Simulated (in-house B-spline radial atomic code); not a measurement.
The outermost shell (largest non-relativistic mean radius) with and without relativity; Dirac values are averaged over j. Computed with an all-electron radial atomic-structure program (B-spline basis): non-relativistic Hartree-Fock and Dirac-Hartree-Fock, averages of the configuration (point nuclei without relativity, finite nuclei with it).

For ions that NIST doesn't list, the configuration is carried over from the isoelectronic series.

```json
{"ion": "N4+", "configuration": "[He] 2s1", "outermost shell": "2s", "radius non-relativistic (bohr)": "1.0525", "radius Dirac (bohr)": "1.0517", "radius change (%)": "-0.074735", "level non-relativistic (eV)": "-97.712", "level Dirac (eV)": "-97.777", "spin-orbit splitting (eV)": "-"}
{"ion": "Ni4+", "configuration": "[Ar] 3d6", "outermost shell": "3d", "radius non-relativistic (bohr)": "0.83078", "radius Dirac (bohr)": "0.83359", "radius change (%)": "0.33808", "level non-relativistic (eV)": "-81.276", "level Dirac (eV)": "-80.811", "spin-orbit splitting (eV)": "0.29928"}
{"ion": "Kr4+", "configuration": "[Ar] 3d10 4s2 4p2", "outermost shell": "4p", "radius non-relativistic (bohr)": "1.6216", "radius Dirac (bohr)": "1.6132", "radius change (%)": "-0.51796", "level non-relativistic (eV)": "-62.628", "level Dirac (eV)": "-62.829", "spin-orbit splitting (eV)": "0.9529"}
{"ion": "Au4+", "configuration": "[Xe] 4f14 5d7", "outermost shell": "5d", "radius non-relativistic (bohr)": "1.3608", "radius Dirac (bohr)": "1.3762", "radius change (%)": "1.1288", "level non-relativistic (eV)": "-63.734", "level Dirac (eV)": "-62.093", "spin-orbit splitting (eV)": "1.9912"}
{"ion": "Es4+", "configuration": "[Rn] 5f9", "outermost shell": "6p", "radius non-relativistic (bohr)": "1.6264", "radius Dirac (bohr)": "1.5184", "radius change (%)": "-6.6389", "level non-relativistic (eV)": "-68.985", "level Dirac (eV)": "-74.853", "spin-orbit splitting (eV)": "17.252"}
{"ion": "Db4+", "configuration": "[Rn] 5f14 6d1", "outermost shell": "6d", "radius non-relativistic (bohr)": "1.9145", "radius Dirac (bohr)": "1.9684", "radius change (%)": "2.817", "level non-relativistic (eV)": "-45.277", "level Dirac (eV)": "-43.024", "spin-orbit splitting (eV)": "1.3767"}
{"ion": "Bh4+", "configuration": "[Rn] 5f14 6d3", "outermost shell": "6d", "radius non-relativistic (bohr)": "1.7771", "radius Dirac (bohr)": "1.8218", "radius change (%)": "2.5164", "level non-relativistic (eV)": "-49.733", "level Dirac (eV)": "-47.314", "spin-orbit splitting (eV)": "1.9514"}
{"ion": "Fl4+", "configuration": "[Rn] 5f14 6d9 7s1", "outermost shell": "7s", "radius non-relativistic (bohr)": "2.5", "radius Dirac (bohr)": "1.9739", "radius change (%)": "-21.045", "level non-relativistic (eV)": "-43.087", "level Dirac (eV)": "-57.021", "spin-orbit splitting (eV)": "-"}
```

Time and hardware: 16 timed runs behind this took 0.02 to 2.3 s of wall time each (median 0.25 s), on one thread (processor not recorded).
